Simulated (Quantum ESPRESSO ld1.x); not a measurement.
Q: Cm3+, configuration [Rn] 5f7 (the NIST ground configuration). Calculated with ld1.x of Quantum ESPRESSO 7.5: scalar-relativistic Kohn-Sham, LDA (Slater exchange, Perdew-Zunger correlation), spin-polarised, spherical densities, point nucleus; open shells are filled with parallel spins first. Some entries of the table are withheld. Estimate them.

orbital,occ.,eigenvalue (eV),<1/r> (bohr^-1)
1s down,1,-128915,133.3
1s up,1,-128915,133.3
2s up,1,-24527.1,31.40
2s down,1,-24527.1,31.40
2p up,3,-20043.9,25.51
2p down,3,-20043.8,25.51
3s up,1,-6297.54,11.52
3s down,1,-6296.73,11.52
3p up,3,-5067.01,9.875
3p down,3,-5066.17,9.876
3d up,5,-4073.99,9.116
3d down,5,-4073.31,9.117
4s up,1,-1664.07,5.040
4s down,1,-1663.47,5.039
4p up,3,-1263.13,4.374
4p down,3,-1262.58,4.374
4d up,5,-885.885,3.950
4d down,5,-885.275,3.951
4f up,7,-494.632,3.612
4f down,7,-493.780,3.613
5s up,1,-399.312,2.308
5s down,1,-396.694,2.315
5p up,3,-272.597,1.974
5p down,3,-269.327,1.981
5d up,5,-146.498,1.649
5d down,5,-142.688,1.656
6s up,1,-81.7848,0.9935
6s down,1,-78.2860,0.9823
6p up,3,(1),0.7882
6p down,3,(2),0.7715
5f up,7,-32.3389,1.111
5f down,0,-28.6368,1.091

A: 
(1) 6p up eigenvalue (eV): -50.9391
(2) 6p down eigenvalue (eV): -48.3457

The calculation behind this took 0.96 s (wall time) on one thread (processor not recorded).
